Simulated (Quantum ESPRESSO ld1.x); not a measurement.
The radium ion Ra2+, configuration [Hg] 6p5 6d1 (not the ground configuration).

All-electron calculation, scalar-relativistic Kohn-Sham, LDA (Slater exchange, Perdew-Wang correlation), spin-polarised, spherical densities, point nucleus; open shells are filled with parallel spins first. Program: ld1.x of Quantum ESPRESSO 7.5.

Energy parts (hartree):
| part | energy |
|---|---|
| total | -24960.321 |
| kinetic | 28872.398 |
| electron-nucleus | -62761.798 |
| Hartree | 9352.199 |
| exchange-correlation | -423.119 |

Orbitals (lengths in bohr, moments of r in powers of bohr; r(max) is where P^2 peaks):
| orbital | occ. | eigenvalue (hartree) | <r> | <r^2> | r(max) |
|---|---|---|---|---|---|
| 1s up | 1 | -3828.58 | 0.01456 | 0.0002961 | 0.008778 |
| 1s down | 1 | -3828.58 | 0.01456 | 0.0002961 | 0.008778 |
| 2s up | 1 | -704.120 | 0.06119 | 0.004451 | 0.05165 |
| 2s down | 1 | -704.119 | 0.06119 | 0.004451 | 0.05165 |
| 2p up | 3 | -593.323 | 0.05641 | 0.003898 | 0.04365 |
| 2p down | 3 | -593.322 | 0.05641 | 0.003898 | 0.04365 |
| 3s up | 1 | -175.079 | 0.1579 | 0.02854 | 0.1459 |
| 3s down | 1 | -175.078 | 0.1579 | 0.02854 | 0.1459 |
| 3p up | 3 | -143.972 | 0.1612 | 0.03015 | 0.1476 |
| 3p down | 3 | -143.971 | 0.1612 | 0.03015 | 0.1476 |
| 3d up | 5 | -115.155 | 0.1463 | 0.02503 | 0.1204 |
| 3d down | 5 | -115.154 | 0.1463 | 0.02503 | 0.1204 |
| 4s up | 1 | -43.3555 | 0.3440 | 0.1335 | 0.3259 |
| 4s down | 1 | -43.3538 | 0.3440 | 0.1335 | 0.3259 |
| 4p up | 3 | -33.1803 | 0.3690 | 0.1546 | 0.3465 |
| 4p down | 3 | -33.1785 | 0.3690 | 0.1546 | 0.3465 |
| 4d up | 5 | -22.3330 | 0.3844 | 0.1702 | 0.3504 |
| 4d down | 5 | -22.3310 | 0.3844 | 0.1702 | 0.3504 |
| 4f up | 7 | -10.6003 | 0.3877 | 0.1772 | 0.3076 |
| 4f down | 7 | -10.5982 | 0.3877 | 0.1772 | 0.3076 |
| 5s up | 1 | -9.48711 | 0.7308 | 0.5972 | 0.6878 |
| 5s down | 1 | -9.48237 | 0.7308 | 0.5971 | 0.6878 |
| 5p up | 3 | -6.43769 | 0.8252 | 0.7649 | 0.7647 |
| 5p down | 3 | -6.43257 | 0.8249 | 0.7643 | 0.7647 |
| 5d up | 5 | -3.11515 | 0.9951 | 1.128 | 0.8814 |
| 5d down | 5 | -3.10729 | 0.9933 | 1.123 | 0.8811 |
| 6s up | 1 | -1.84737 | 1.655 | 3.058 | 1.509 |
| 6s down | 1 | -1.81899 | 1.648 | 3.034 | 1.504 |
| 6p up | 3 | -1.14833 | 2.031 | 4.629 | 1.811 |
| 6p down | 2 | -1.11281 | 2.026 | 4.608 | 1.804 |
| 7s up | 0 | -0.51535 | 3.781 | 15.88 | 3.500 |
| 6d up | 1 | -0.49526 | 3.040 | 10.48 | 2.605 |
| 7s down | 0 | -0.48861 | 3.851 | 16.49 | 3.534 |
| 6d down | 0 | -0.46049 | 3.094 | 10.90 | 2.618 |
| 5f up | 0 | -0.39536 | 2.089 | 5.495 | 1.395 |
| 5f down | 0 | -0.36730 | 2.076 | 5.476 | 1.370 |

The highest occupied level is 6d up at -13.477 eV. The configuration is held as typed, so some empty levels lie below it. The density falls to 0.001 e/bohr^3 at r = 4.23 bohr. Spin moment in Bohr magnetons: 2.

The calculation behind this took 0.91 s on one thread (processor not recorded).
